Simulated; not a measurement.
Trial structure: C2H3B (intended: SMILES B1C=C1), flat start with 0.03 A of noise.

```xyz
6

B      0.8592    -0.0145     0.0009
C     -0.4887     0.7656    -0.0008
C     -0.4357    -0.7586    -0.0315
H      2.0999     0.0022    -0.0092
H     -1.0273     1.6951     0.0299
H     -1.0074    -1.6898     0.0107
```
Charge 0, spin multiplicity 1.

Question: Where does a relaxation with PBE/def2-TZVP, restricted take it?

Answer: After 7 energy evaluations the energy has fallen by 17.4 kcal/mol and the intended bonds are there. The end point (C2v): minimum.

Final geometry:
```xyz
6

B      0.9148     0.0032    -0.0056
C     -0.3991     0.6765     0.0079
C     -0.3944    -0.6793    -0.0031
H      2.1027     0.0074    -0.0128
H     -1.1173     1.4957     0.0189
H     -1.1068    -1.5035    -0.0054
```

Bonds are judged by distance (1.2 times the sum of covalent radii, 1.32 for bridging hydrogen, 1.5 where pieces are held stiffly; atoms across a flat four-ring of two O, N, S or halogen bridges, and doubly bridged s-block atoms, are not joined).
